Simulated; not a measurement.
Cost and result for the atomization energy of C$_{3}$H$_{7}$BS (`CB(C)C=S`) (12 atoms, 11 bonds).

```json
{"atom": "C1", "x (Å)": "1.4705", "y (Å)": "-0.2001", "z (Å)": "-0.2838"}
{"atom": "B2", "x (Å)": "-0.0400", "y (Å)": "0.1156", "z (Å)": "-0.0106"}
{"atom": "C3", "x (Å)": "-1.1780", "y (Å)": "-0.8942", "z (Å)": "-0.3740"}
{"atom": "C4", "x (Å)": "-0.3943", "y (Å)": "1.4635", "z (Å)": "0.6726"}
{"atom": "S5", "x (Å)": "-0.4814", "y (Å)": "1.4011", "z (Å)": "2.2888"}
{"atom": "H6", "x (Å)": "2.0871", "y (Å)": "0.6762", "z (Å)": "-0.4953"}
{"atom": "H7", "x (Å)": "1.6158", "y (Å)": "-0.9518", "z (Å)": "-1.0629"}
{"atom": "H8", "x (Å)": "1.8591", "y (Å)": "-0.6309", "z (Å)": "0.6496"}
{"atom": "H9", "x (Å)": "-1.4984", "y (Å)": "-0.6516", "z (Å)": "-1.3984"}
{"atom": "H10", "x (Å)": "-2.0621", "y (Å)": "-0.8097", "z (Å)": "0.2598"}
{"atom": "H11", "x (Å)": "-0.8365", "y (Å)": "-1.9318", "z (Å)": "-0.3962"}
{"atom": "H12", "x (Å)": "-0.5419", "y (Å)": "2.4137", "z (Å)": "0.1503"}
```

Total charge 0; spin multiplicity 1. The structure was optimised at the PBE0-D4/def2-TZVP level. It is one conformer, not always the lowest. Program: an electronic-structure code. All runs use 4 threads of an Arm Neoverse V1 on a shared host. Times are those of one run each, without the atoms' runs, and a repeat can differ threefold. Electronic energies, without spin–orbit coupling; frozen cores. CCSD(T)/CBS adds CCSD(T) − MP2 in def2-TZVPP to the MP2 limit, and its time is that of the two runs behind it. T1 = 0.016; the RHF reference is unstable towards UHF. B3LYP takes the VWN-RPA correlation (the form of Gaussian; ORCA's B3LYP/G).

CCSD(T)/CBS is a level of theory with its own doubt, some kJ/mol a heavy atom from the limit and from the frozen cores, so smaller differences don't rank the functionals.

```
                             level  functions  wall time  atomization (kcal/mol)  difference from CCSD(T)/CBS  per bond
   PBE-D4/def2-TZVPP (with forces)        264      2.8 s                  1140.9                         30.1       2.7
                PBE0-D4/def2-TZVPP        264      3.1 s                  1124.3                         13.5       1.2
r2SCAN-D4/def2-TZVPP (with forces)        264      4.9 s                  1122.2                         11.4       1.0
 B3LYP-D4/def2-TZVPP (with forces)        264      4.9 s                  1117.2                          6.4       0.6
                 B2PLYP/def2-TZVPP        264      6.5 s                  1104.8                         -6.0      -0.5
                ωB97X-V/def2-TZVPP        264      8.5 s                  1114.8                          4.0       0.4
  ωB97M-V/def2-TZVPP (with forces)        264       12 s                  1119.3                          8.5       0.8
                    MP2/def2-QZVPP        508       29 s                  1116.2                          5.4       0.5
                CCSD(T)/def2-TZVPP        264    2.8 min                  1086.0                        -24.8      -2.2
                 CCSD(T)/CBS(def2)          –    3.3 min                  1110.8                          0.0       0.0
```

The D4 term adds +9.3 kcal/mol with B3LYP and +5.0 kcal/mol with PBE0; it sums over pairs of atoms, weighted by their polarisabilities, and B3LYP, whose exchange is more repulsive, gets the larger term. In def2-TZVPP, CCSD(T) changes the Hartree–Fock value by +248.3 kcal/mol (the triples alone add +16.5 kcal/mol) and MP2 changes it by +264.0 kcal/mol; breaking electron pairs costs correlation energy, which Hartree–Fock lacks. From PBE to PBE0 (25 % exact exchange), in def2-TZVPP and without D4, the atomization energy moves by −15.7 kcal/mol: exact exchange takes away binding that semilocal exchange gives to molecules.
